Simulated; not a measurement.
Geometry optimisation, DFT PBE-D3(BJ), scalar-relativistic, plane waves, PAW.

Input file:

```yaml
crystal:
  lattice:
    - [7.67918, 0.0, 0.0]
    - [3.83959, 6.650365, 0.0]
    - [0.0, 0.0, 18.128765]
  atoms:
    - { symbol: H, position: [0.1666667, 0.1666667, 0.055161] }
    - { symbol: H, position: [0.6666667, 0.1666667, 0.055161] }
    - { symbol: H, position: [0.1666667, 0.6666667, 0.055161] }
    - { symbol: H, position: [0.6666667, 0.6666667, 0.055161] }
    - { symbol: Si, position: [0.1666667, 0.1666667, 0.1379024] }
    - { symbol: Si, position: [0.6666667, 0.1666667, 0.1379024] }
    - { symbol: Si, position: [0.1666667, 0.6666667, 0.1379024] }
    - { symbol: Si, position: [0.6666667, 0.6666667, 0.1379024] }
    - { symbol: Si, position: [-0.1666667, 0.3333333, 0.181135] }
    - { symbol: Si, position: [0.3333333, 0.3333333, 0.181135] }
    - { symbol: Si, position: [-0.1666667, 0.8333333, 0.181135] }
    - { symbol: Si, position: [0.3333333, 0.8333333, 0.181135] }
    - { symbol: Si, position: [-0.1666667, 0.3333333, 0.3108326] }
    - { symbol: Si, position: [0.3333333, 0.3333333, 0.3108326] }
    - { symbol: Si, position: [-0.1666667, 0.8333333, 0.3108326] }
    - { symbol: Si, position: [0.3333333, 0.8333333, 0.3108326] }
    - { symbol: Si, position: [0.0, 0.0, 0.3540652] }
    - { symbol: Si, position: [0.5, 0.0, 0.3540652] }
    - { symbol: Si, position: [0.0, 0.5, 0.3540652] }
    - { symbol: Si, position: [0.5, 0.5, 0.3540652] }
    - { symbol: F, position: [0.5, 0.0, 0.4483904] }
    - { symbol: F, position: [0.0, 0.5, 0.4483904] }
    - { symbol: F, position: [0.5, 0.5, 0.4483904] }
basis:
  ecutwfc: 420.0
kpoints:
  mp_grid: { grid: [2, 2, 1] }
hamiltonian:
  xc: pbe
  dispersion: d3bj
  pseudopotentials: { kind: paw, paw: { folder: soft_1 } }
scf:
  occupations: { method: fermi_dirac, width: 0.05 }
  lower_state_search: "off"
relax:
  f_tol: 0.08
  max_steps: 25
  adjacent_minimum: "off"
  constraints: [{ sites: [0, 1, 2, 3, 4, 5, 6, 7] }]
output:
  write_density: true
  write_potential: true
  elf: true
  volumetric_format: npy
```

Launched with:

```bash
$ dft run input.yaml --threads 1 --pin off --max-ram 3072MiB --backend cpu --events-out ev --progress --plain --runs-dir out
```

Question: Where does it end, and by what steps?

Answer: The run converged. Limits of this set-up: thin slab, slab without dipole correction, odd electron count without spin. After 4 steps the energy has fallen by 0.317 eV; Si17 moved furthest, 0.15 Å.

```tsv
step	energy less start (eV)	largest force component (eV/Å)	accepted
0	0.0000	1.948	yes
1	-0.2091	1.338	yes
2	-0.3046	0.256	yes
3	-0.3101	0.129	yes
4	-0.3168	0.025	yes
```

```xyz
23
Lattice="7.6792 0.0000 0.0000 3.8396 6.6504 0.0000 0.0000 0.0000 18.1288" Properties=species:S:1:pos:R:3
H 1.920 1.108 1.000
H 5.759 1.108 1.000
H 3.840 4.434 1.000
H 7.679 4.434 1.000
Si 1.920 1.108 2.500
Si 5.759 1.108 2.500
Si 3.840 4.434 2.500
Si 7.679 4.434 2.500
Si 0.000 2.220 3.257
Si 3.840 2.217 3.253
Si 1.917 5.541 3.257
Si 5.762 5.541 3.257
Si 0.000 2.217 5.608
Si 3.840 2.217 5.599
Si 1.919 5.542 5.608
Si 5.760 5.542 5.608
Si 0.000 0.000 6.269
Si 3.840 0.004 6.361
Si 1.923 3.323 6.361
Si 5.756 3.323 6.361
F 3.840 0.023 7.988
F 1.940 3.314 7.988
F 5.739 3.314 7.988
```

Whether the end is a true minimum wasn't checked by a vibrational analysis.

Run time: 52 s on 1 thread of Arm Neoverse V2 (shared host), peak memory 0.9 GiB.
